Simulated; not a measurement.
Numerical settings for the americium ion Am+, [Rn] 5f7 7s1. Calculated with a radial shooting solver on a logarithmic mesh with Libxc functionals: Dirac Kohn-Sham, PBEsol, spin-unpolarised, spherical densities, point nucleus; open shells fill j = l - 1/2 first. The defaults (mesh step 0.008 in ln r, mesh end at 40 bohr or more with all orbitals vanishing there, Anderson mixing 0.5 over 9 steps, residual threshold near 1e-9 with the energy settled to 1e-9 hartree or 1e-11 of itself, here a cap of 85 iterations) give E = -30513.455 hartree and 5f7/2 at -7.903 eV in 16 iterations. Run on one thread of a shared host, so times are rough (Arm Neoverse V2): 0.22 s of CPU time, 0.22 s wall, 16 iterations on 2686 mesh points. Changes against that run (0 stands for a change within the tolerance of the run):

| setting | iterations | converged | E (mhartree) | e(5f7/2) (meV) | CPU (s) |
|---|---|---|---|---|---|
| mesh step in ln r 0.003 | 16 | yes | 0 | 0 | 0.57 |
| mesh step in ln r 0.02 | 16 | yes | +0.00267 | 0 | 0.1 |
| mesh step in ln r 0.05 | 16 | yes | +0.488 | -0.0716 | 0.05 |
| residual threshold 0.01 | 10 | yes | 0 | +1.26 | 0.17 |
| residual threshold 1e-05 | 11 | yes | 0 | +0.437 | 0.18 |
| mixing 0.05 | 27 | yes | 0 | 0 | 0.36 |
| linear mixing, mixing 1 | 85 | no | +5.49e+05 | -1.41e+06 | 4.4 |
| linear mixing, mixing 0.05 | 85 | no | +0.115 | -60.6 | 1 |
| mixing history 3 | 18 | yes | 0 | 0 | 0.23 |
| iteration cap 3 | 3 | no | +44.9 | -298 | 0.07 |

No run marked as converged misses the energy by more than 1 mhartree. A mesh that ends early acts as a hard wall.
